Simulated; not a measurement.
The numbers below are computed, except where a source is named.
Correlation energies from several functionals, in hartree. Species: Ar [Ar]; Zn [Ar] 3d10 4s2. Level of theory: non-relativistic Kohn-Sham, exchange-only B88, spin-polarised, spherical densities, point nucleus (a radial shooting solver on a logarithmic mesh with Libxc functionals). Every spin shell is full or empty, so the densities are truly spherical. Functionals are evaluated on that one density, not self-consistently.

functional        Ar       Zn
PW92         -1.4227  -2.6512
VWN5         -1.4291  -2.6636
Wigner      -0.92942  -1.5839
PBEsol      -0.81571  -1.6059
LYP         -0.75101  -1.4293
PW91        -0.76709  -1.5193
AM05         -1.2923  -2.4398
SCAN        -0.69147  -1.4240
r2SCAN      -0.69802  -1.4329
B95         -0.81460  -1.6741

Of two timed runs behind this, the shorter needed 0.17 s of wall time and the longer 0.21 s, on one thread (processor not recorded).
